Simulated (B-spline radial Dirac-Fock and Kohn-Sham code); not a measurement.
Kohn-Sham estimates against Dirac-Fock for the levels of Cm⁶⁴⁺

System: Cm⁶⁴⁺, configuration [Ar] 3d10 4s2 4p2.

The density-functional columns are spherical, spin-unpolarised Dirac-Kohn-Sham results without Breit or QED terms: −ε is minus the orbital energy of the initial state and ΔSCF the difference of two total energies. The reference in the last column comes from Dirac-Fock (average of configuration) total-energy differences with a finite nucleus, the Breit interaction including its frequency dependence, and self-energy and vacuum-polarisation corrections. All numbers are from a radial B-spline solver, in eV; a selection of levels is shown. For the 1s level of heavy atoms much of the gap between ΔSCF and the reference is the Breit and QED part, -856.1 eV here; for other levels the error of the functional can be larger.

| level | LDA −ε | LDA ΔSCF | Dirac-Fock |
| --- | --- | --- | --- |
| K (1s) | 132324.5 | 133197.5 | 132339.5 |
| L1 (2s) | 28347.7 | 28550.8 | 28567.8 |
| L2 (2p1/2) | 27568.7 | 27824.4 | 27704.1 |
| L3 (2p3/2) | 22814.8 | 23017.1 | 23001.3 |
| M1 (3s) | 10023.5 | 10107.1 | 10164.9 |
| M2 (3p1/2) | 9674.4 | 9763.7 | 9783.9 |
| M3 (3p3/2) | 8520.0 | 8598.8 | 8630.3 |
| M4 (3d3/2) | 7983.7 | 8075.1 | 8065.5 |
| M5 (3d5/2) | 7750.9 | 7838.9 | 7836.7 |
| N1 (4s) | 4928.9 | 4971.7 | 4956.2 |
| N2,3 (4p) | 4503.5 | 4544.5 | 4533.2 |

Values without a named source are computed, but for edge energies of neutral atoms, which are taken from tables.
